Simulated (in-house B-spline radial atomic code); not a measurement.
Settings and results of a run for the seaborgium ion Sg⁵⁺ (with a hole in an inner shell). Method: Dirac-Hartree-Fock, average of the jj configuration, Fermi nucleus of rms radius 5.96664 fm. Calculated with a B-spline radial code for spherical atoms.

In the input, a minus or plus after the letter marks the j = l - 1/2 or j = l + 1/2 subshell.

Command:
```bash
python run_scf.py task.json out
```
Settings (nuclear radius in fm, mass in u):
```
Z                106
configuration    1s2 2s2 2p-1 2p+4 3s2 3p6 3d10 4s2 4p6 4d10 4f14 5s2 5p6 5d10 5f14 6s2 6p6 6d2
hamiltonian      dirac
method           hf
spin_polarised   False
nucleus          fermi
rms_radius       5.96664
atomic_mass      269.12849
speed_of_light   137.035999084
```

Output (hartree, bohr):
```
 radial grid: 70 intervals, B-splines of order 8, outer radius 33.6842 bohr

 iter        energy (Eh)    residual
    1      -39528.708421    3.70e+00
    2      -39536.801698    5.67e-01
    3      -39543.567580    1.05e-01
    4      -39543.745931    4.09e-02
    5      -39543.762072    8.30e-03
    6      -39543.763293    2.49e-03
    7      -39543.763396    6.02e-04
    8      -39543.763408    1.34e-04
    9      -39543.763408    4.98e-06
   10      -39543.763408    2.38e-07

 total energy                    -39543.76341
 kinetic                           52714.2501
 electron-nucleus                -105910.3219
 electron-electron                 13652.3084

 first-order corrections (not in the total)
   Gaunt                            64.2592
   retardation                      -6.7179
   frequency dependence             -2.0457
   self-energy                      64.3487
   Uehling                         -20.5028
   Wichmann-Kroll                    1.2456
   recoil                            0.0459

 orbital      occ     eigenvalue          <r>       <r^2>       <1/r>     <1/r^2>       r_max    small
 1s1/2      2.000     -6135.4445    0.0108673 0.000170049      162.67     82514.6    0.006081  1.79e-01
 2s1/2      2.000     -1232.7413    0.0445143  0.00242563     42.8769     15304.9     0.03831  4.38e-02
 2p1/2      1.000     -1200.4024    0.0352477  0.00161726     42.9656     5280.75     0.02593  4.40e-02
 2p3/2      4.000      -902.3284    0.0473075  0.00273281     27.0502     1011.08     0.03674  3.49e-02
 3s1/2      2.000      -332.1172     0.116706   0.0157745     15.3088     3739.21      0.1091  1.54e-02
 3p1/2      2.000      -314.9477     0.108392   0.0138948     15.3551     1385.65     0.09991  1.56e-02
 3p3/2      4.000      -243.6021     0.130056   0.0197263     10.9917     265.777      0.1207  1.27e-02
 3d3/2      4.000      -217.3203     0.111149   0.0145131     10.8864     150.577     0.09166  1.26e-02
 3d5/2      6.000      -204.3006     0.117186    0.016008     10.1756     127.381     0.09694  1.20e-02
 4s1/2      2.000       -95.6184     0.250503   0.0710344     6.54487     1070.14      0.2412  5.91e-03
 4p1/2      2.000       -87.3720     0.246522   0.0693965     6.46747     393.945      0.2358  5.85e-03
 4p3/2      4.000       -67.1738     0.285631   0.0927802     5.02397     78.5349       0.274  4.81e-03
 4d3/2      4.000       -54.2618     0.277573   0.0887722     4.85325     43.2771        0.26  4.58e-03
 4d5/2      6.000       -50.7789     0.288495   0.0956679     4.60015     36.7491      0.2703  4.35e-03
 4f5/2      6.000       -33.5866     0.268604   0.0833858     4.37291     22.9371      0.2228  3.98e-03
 4f7/2      8.000       -32.5679     0.273837   0.0865116     4.27645     21.8165      0.2273  3.88e-03
 5s1/2      2.000       -25.7076     0.504261     0.28441     2.97271     301.831      0.4853  2.10e-03
 5p1/2      2.000       -22.0694     0.515644    0.298773     2.86924     107.329       0.492  2.00e-03
 5p3/2      4.000       -16.5772     0.594116    0.396197     2.32705     21.7123      0.5648  1.61e-03
 5d3/2      4.000       -11.1604     0.637527    0.461067       2.115     10.9453       0.589  1.37e-03
 5d5/2      6.000       -10.3302     0.663121    0.498536     2.01223     9.25899      0.6112  1.28e-03
 5f5/2      6.000        -3.9346     0.808001    0.763844     1.60765     4.33888      0.6781  8.62e-04
 5f7/2      8.000        -3.7757     0.828182    0.803092     1.56499      4.0734      0.6921  8.25e-04
 6s1/2      2.000        -6.1112      1.06896      1.2746     1.28602     68.2075      0.9926  5.71e-04
 6p1/2      2.000        -4.7974      1.14589     1.46968      1.1886     22.3414        1.05  5.02e-04
 6p3/2      4.000        -3.6921      1.35661      2.0549    0.958294     4.22091       1.235  3.55e-04
 6d3/2      0.800        -2.2471      1.71049     3.29459    0.745465      1.5955         1.5  2.20e-04
 6d5/2      1.200        -2.1696      1.78459     3.57797    0.708596     1.33524       1.571  2.00e-04
```

Cost of the run: 1.1 s on 1 thread of Intel(R) Xeon(R) 6975P-C, with other jobs on the host.

For the Dirac Hamiltonian the kinetic term is c α·p + (β - 1)c².
